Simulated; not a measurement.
Cu(C2H4)(OH) (C2H5CuO): single points at one geometry.

```yaml
crystal:
  periodic: [false, false, false]
  atoms:
    - {symbol: Cu, position_ang: [-0.005956, 0.054722, -0.875808]}
    - {symbol: C, position_ang: [0.610070, 0.301669, 1.027365]}
    - {symbol: C, position_ang: [-0.694089, -0.141255, 1.008471]}
    - {symbol: H, position_ang: [1.443698, -0.392579, 1.178444]}
    - {symbol: H, position_ang: [0.846267, 1.366352, 1.130712]}
    - {symbol: H, position_ang: [-1.532311, 0.558530, 1.096222]}
    - {symbol: H, position_ang: [-0.936234, -1.200856, 1.143926]}
    - {symbol: O, position_ang: [-0.008433, 0.136704, -2.646869]}
    - {symbol: H, position_ang: [0.276998, -0.683266, -3.062453]}
basis:
  gaussian: {orbitals: def2-TZVP, initial_orbitals: start.molden}
correlation: {method: mp2, frozen_orbitals: {C: 1, Cu: 9, H: 0, O: 1}}
scf: {omitted_lower_state_checks: [starts]}
output: {orbitals: {seedname: orbitals}}
```

The file start.molden holds the orbitals of an earlier run on this structure, at another level or in another basis.

```sh
$ dft run in.yaml --threads 4 --pin off --events-out ev --progress --plain --max-ram 3916MiB
```

Output, abridged:

```
Functional definition: HF
1314 factors; integrals over basis functions are off by at most 1.3e-3 eV
mean field evaluation 1: about -48773.8871 eV, gradient 2.9e1 eV
mean field evaluation 2: about -48775.0233 eV, gradient 1.9e0 eV
mean field evaluation 4: about -48775.4569 eV, gradient 1.9e0 eV
mean field evaluation 8: about -48775.4650 eV, gradient 3.4e-4 eV
mean field -48775.46503938 eV, -1792.4652789996 hartree, gradient 5.2e-6 eV, S^2 0.000000; 0 other end points of the search recorded, 0 dependent functions left out
12 core orbitals not correlated: weight in the atoms' cores, before any rotation towards them, 1.000 or more for the frozen orbitals, at most 0.000 for the correlated occupied ones
reference -48775.46503938 eV, -1792.4652789996 hartree; 15, 15 occupied and 141, 141 virtual orbitals, 1314 factors
second order -28.96855814 eV of doubles, -0.00000000 eV of singles
Total energy: -48804.43359752 eV, -1793.5298538755 hartree
Checks for a lower state left out: starts
```

It took 3 s on 4 threads of Arm Neoverse N1 on a shared host.

As the first input, with `hamiltonian: {xc: pbe, dispersion: d4}` and without the key `correlation` (abridged; 2.4 s):

```
Functional definition: PBE
mean field -48834.00360151 eV, -1794.6165314790 hartree, gradient 9.0e-6 eV, S^2 0.000000
Total energy: -48834.14822186 eV, -1794.6218461787 hartree
Checks for a lower state left out: starts
```

The first input with `hamiltonian: {xc: r2scan, dispersion: d4}`, `output: {forces: true, orbitals: {seedname: orbitals}}` and without the key `correlation` (abridged; 6 s):

```
Functional definition: r2SCAN
mean field -48843.03072923 eV, -1794.9482723039 hartree, gradient 1.6e-5 eV, S^2 0.000000
Total energy: -48843.06538376 eV, -1794.9495458343 hartree
Atom 0 force     0.001158    -0.015788     0.278622 eV/Å
Atom 1 force     0.311046     0.110560    -0.124786 eV/Å
Atom 2 force    -0.310542    -0.101019    -0.133861 eV/Å
Atom 3 force    -0.244819     0.194913    -0.043046 eV/Å
Atom 4 force    -0.074421    -0.302077    -0.024274 eV/Å
Atom 5 force     0.243490    -0.194008    -0.019707 eV/Å
Atom 6 force     0.076575     0.304011    -0.038163 eV/Å
Atom 7 force    -0.010868     0.028026     0.130246 eV/Å
Atom 8 force     0.008381    -0.024619    -0.025030 eV/Å
Dipole moment:     0.071104    -0.242021     0.788173 e Å
Checks for a lower state left out: starts
```

As the first input, with `hamiltonian: {xc: {name: B3LYP}, dispersion: d4}` and without the key `correlation` (abridged; 3.3 s):

```
Functional definition: B3LYP
mean field -48846.96850083 eV, -1795.0929827410 hartree, gradient 2.7e-5 eV, S^2 0.000000
Total energy: -48847.20273196 eV, -1795.1015905762 hartree
Checks for a lower state left out: starts
```

As the first input, with `hamiltonian: {xc: {name: r2SCAN0}, dispersion: d4}` and without the key `correlation` (abridged; 6 s):

```
Functional definition: r2SCAN0
mean field -48840.65907779 eV, -1794.8611157209 hartree, gradient 1.6e-5 eV, S^2 0.000000
Total energy: -48840.69982027 eV, -1794.8626129795 hartree
Checks for a lower state left out: starts
```

As the first input, with `hamiltonian: {xc: pbe0, dispersion: d4}` and without the key `correlation` (abridged; 3.4 s):

```
Functional definition: PBE0
mean field -48833.80948782 eV, -1794.6093979324 hartree, gradient 2.6e-5 eV, S^2 0.000000
Total energy: -48833.93046098 eV, -1794.6138436140 hartree
Checks for a lower state left out: starts
```

The first input with `hamiltonian: {xc: lda}` and without the key `correlation` (abridged; 1.4 s):

```
Functional definition: SPW92
mean field -48735.71201576 eV, -1791.0043823271 hartree, gradient 2.2e-5 eV, S^2 0.000000
Total energy: -48735.71205866 eV, -1791.0043839038 hartree
Checks for a lower state left out: starts
```

Geometry: PBE0-D4/def2-SVP.

B3LYP takes the VWN-RPA correlation. Correlated methods freeze 12 core orbitals.
